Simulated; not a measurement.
Start from `SC1=C[SiH2]1` and change one atom or group to get `[ZnH][C]1=C[SiH2]1`.

PBE0-D4/def2-TZVP geometries, multiplicity 1. Each molecule was computed in one conformer, which needn't be the lowest.

Scalar relativity is left out up to krypton.

```
                                        property  `SC1=C[SiH2]1`
              HOMO energy (PBE0/def2-TZVPP) / eV           -6.89
           HOMO energy (ωB97M-V/def2-TZVPP) / eV           -8.95
            HOMO–LUMO gap (PBE0/def2-TZVPP) / eV            6.51
               HOMO energy (PBE/def2-TZVPP) / eV           -5.84
size of the dipole moment (B3LYP/def2-TZVPP) / D            0.72
             HOMO–LUMO gap (PBE/def2-TZVPP) / eV            4.60
```

(1) Give the same properties after the change, and the shifts. (An estimate is asked.)

Results:

(1) The calculation gave: 
```tsv
property	`[ZnH][C]1=C[SiH2]1`	shift
HOMO energy (PBE0/def2-TZVPP) / eV	-6.51	0.38
HOMO energy (ωB97M-V/def2-TZVPP) / eV	-8.55	0.40
HOMO–LUMO gap (PBE0/def2-TZVPP) / eV	5.30	-1.21
HOMO energy (PBE/def2-TZVPP) / eV	-5.53	0.31
size of the dipole moment (B3LYP/def2-TZVPP) / D	0.41	-0.31
HOMO–LUMO gap (PBE/def2-TZVPP) / eV	3.43	-1.17
```

With PBE0 the HOMO rises by 0.38 eV and the LUMO falls by 0.83 eV, so the gap narrows by about 1.21 eV. PBE moves the HOMO by 0.31 eV and ωB97M-V by 0.40 eV. Dipoles are sizes alone; their direction can turn.

B3LYP here is the variant with VWN-RPA as its local correlation; programs differ in this.

Positive LUMOs are unbound, so they and the gaps depend on the basis.

Wall-clock times of runs on species here (8 atoms): PBE0-D4/def2-TZVPP single point (2 runs), 2.9 to 6 s each on 2 to 4 threads; B97M-V/def2-TZVPP single point, 15 s on 2 threads; PBE0-D4/def2-TZVP relaxation (2 runs), 26 to 44 s each on 2 to 4 threads; PBE0-D4/def2-TZVP vibrational analysis, 4.1 min on 2 threads. They ran on Arm Neoverse V1 or Intel Xeon at 2.5 GHz. The hosts were shared, so the times are rough. The program was a development build.
